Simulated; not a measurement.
N-butylpyridinium salts: r2SCAN-D4/def2-TZVP single points on relaxed structures, gas phase. Core potentials for I, Sb, no spin–orbit coupling. Binding counts from free atoms in the multiplicity of their measured ground term, without zero-point energy. The structures are stationary points that may keep the symmetry of their start.

```csv
species,atoms,state,geometry,HOMO (eV),LUMO (eV),gap (eV),binding per atom (eV),point group (within 0.1 Å)
N-butylpyridinium bromide (C9H14BrN),25,singlet,r2SCAN-D4/def2-SVP,-5.13,-2.41,2.71,4.37,–
N-butylpyridinium chloride (C9H14ClN),25,singlet,PBE-D4/def2-SVP,-5.26,-2.02,3.24,4.38,–
N-butylpyridinium iodide (C9H14IN),25,singlet,PBE0-D4/def2-SVP,-4.83,-2.67,2.17,4.36,–
N-butylpyridinium tetrafluoroborate (C9H14BF4N),29,singlet,r2SCAN-D4/def2-SVP,-7.12,-3.38,3.74,4.58,–
N-butylpyridinium hexafluoroantimonate (C9H14F6NSb),31,singlet,PBE-D4/def2-SVP,-8.35,-3.93,4.43,4.30,–
```

The gap (eV) runs from 2.17 (N-butylpyridinium iodide) to 4.43 (N-butylpyridinium hexafluoroantimonate).

Run times: 15 of the runs behind this (inputs of 25 to 31 atoms) needed 6.5 s to 2.7 min of wall time each (median 41 s), on 2 to 4 threads of various AMD EPYC and Arm Neoverse processors, plus one NVIDIA H100 GPU for 3 of the runs. The hosts and some GPUs were shared with other jobs. The program was a development build.
